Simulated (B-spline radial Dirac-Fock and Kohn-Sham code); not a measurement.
**Core and valence levels of Pu⁶⁷⁺**

System: Pu⁶⁷⁺, configuration [Ar] 3d9; nuclear rms radius 5.8948 fm (A = 244).

Input of the calculation (task.json; shells as n, l, electrons):

```json
{"items": [{
  "Z": 94,
  "q": 67,
  "cfg": [[1, 0, 2], [2, 0, 2], [2, 1, 6], [3, 0, 2], [3, 1, 6], [3, 2, 9]],
  "A": 244,
  "rrms": 5.8948,
  "do": ["binding"]
}]}
```

Run with: `python xray_run.py task.json out`

These are calculated numbers from a radial finite-basis atomic code; the model is multi-electron Dirac-Fock with separately optimised hole states, Breit and Lamb-shift corrections added in first order. Correlation energy is missing from these numbers. Energies are counted from the vacuum level.

All terms are in eV, carry their sign (relaxation lowers the binding energy) and add up to the binding energy; ⟨r⟩ is the mean radius of the orbital in the initial state.

```
subshell  −ε (Koopmans)  relaxation    Breit  self-energy  vacuum polarisation  binding energy  ⟨r⟩ (bohr)
      1s       127276.4      -57.14  -514.09      -373.31                96.11        126428.0       0.013
      2s        27757.7      -19.50   -65.89       -62.57                15.56         27625.3       0.055
   2p1/2        26946.0      -24.37  -108.24        -6.50                 2.03         26808.9       0.044
   2p3/2        22649.3      -19.10   -57.10        -6.14                -0.39         22566.6       0.054
      3s        10163.9       -2.98   -15.24       -15.63                 3.87         10133.9       0.139
   3p1/2         9809.8       -3.75   -24.64        -2.23                 0.59          9779.7       0.130
   3p3/2         8746.2       -2.68   -12.68        -1.95                -0.10          8728.8       0.147
      3d         8098.9       -3.75    -9.31         0.32                -0.11          8086.0       0.131
```

For the deepest level, K (1s), the Breit terms make up -0.407 % of the binding energy, QED -0.219 % and orbital relaxation -0.045 %.

Spin-orbit splittings: 2p 4242.3 eV, 3p 1050.9 eV.

Going to the tabulated ground configuration of the next ion removes an electron from M4,5 (3d), computed at 8086.0 eV. NIST lists 7990 ± 40 eV as the ionisation energy of this species (theoretical), -96.00 eV from the computed value. Where a p, d or f shell is open in either ion the computed value averages over both j values and all terms, while the table refers to the lowest levels; that difference holds spin-orbit splitting (largest in heavy or highly charged ions), term energies where several electrons share open shells, and correlation, and it can reach 10 % or more.
